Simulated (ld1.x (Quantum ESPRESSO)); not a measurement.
## PBE PAW dataset for ytterbium, scalar-relativistic all-electron reference.

Yb (Z = 70), PAW, made with ld1.x (Quantum ESPRESSO) 7.5 (PBE, scalar-relativistic). Core [Kr] 4d10 4f14, reference 5s2 5p6 5d0 6s1.75 6p0.25. Waves: 5s (bound): rcut 1.55, rcutus 2.05 bohr; 6s (bound): rcut 1.55, rcutus 2.05 bohr; 5p (bound): rcut 2.80, rcutus 2.95 bohr; 6p (bound): rcut 2.80, rcutus 2.95 bohr; 5d (bound, empty): rcut 1.85, rcutus 2.30 bohr; 5d channel at 2.95 Ry: rcut 1.85, rcutus 2.30 bohr. Local part: all-electron potential smoothed inside 2.20 bohr (lloc = -1). Core correction: Bessel-smoothed model core, default radius (core density twice the valence density). Augmentation charge: GAUSS, radius 1.10 bohr.

Q: Is the overlap operator S = 1 + Σ q|β⟩⟨β| positive definite (Bessel basis up to 400 Ry)?

A: No: its lowest eigenvalue is -5.377, in the p channel, so the generalised eigenproblem breaks down once the basis is large enough.

Its largest configuration-test error is -25 meV (5s2 5p6 5d0 6s1 6p0). Test run stopped at test 3 of 7 (negative rho).

The ghost test of this file was not conclusive. Its overlap operator is not positive definite in a basis up to 400 Ry (lowest eigenvalue p -5.38), so the file is unfit for use: the generalised eigenproblem breaks down once the basis is large enough, and its test numbers describe a broken file.

The calculation behind this took 2.2 s (wall time) on one thread (processor not recorded).
